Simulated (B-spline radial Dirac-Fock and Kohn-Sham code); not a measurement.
ΔSCF core binding energies without Breit or QED terms, calculated with a radial finite-basis atomic code.

A sound run for the free neptunium atom in the configuration [Rn] 5f4 6d1 7s2: The ground state converged in 12 iterations, with total energy -28846.81705 Ha, virial ratio 1.81349 and highest orbital energy -4.98 eV. ΔSCF binding energies: K (1s) 119434.3 eV, L3 (2p3/2) 17675.7 eV, M5 (3d5/2) 3678.6 eV.

A second run, with one unsound setting: The ground state converged in 12 iterations, with total energy -28846.58211 Ha, virial ratio 1.81354 and highest orbital energy -4.97 eV. ΔSCF binding energies: K (1s) 119433.7 eV, L3 (2p3/2) 17675.7 eV, M5 (3d5/2) 3678.4 eV.

```
iter   energy (Ha)        error
   1   -28837.79877942  3.83e+00
   2   -28843.38620593  3.65e-01
   3   -28846.21438514  1.12e-01
   4   -28846.52132245  4.42e-02
   5   -28846.57279883  1.55e-02
   6   -28846.58085329  5.84e-03
   7   -28846.58177838  2.26e-03
   8   -28846.58203105  1.16e-03
   9   -28846.58211130  2.80e-04
  12   -28846.58211433  7.25e-07
```

Question: Which fault fits the second run best?
A. too few quadrature points
B. functional not served
C. overfilled shell
D. unbound anion

Answer: A. The input had points = 2: points is too small to integrate the splines.
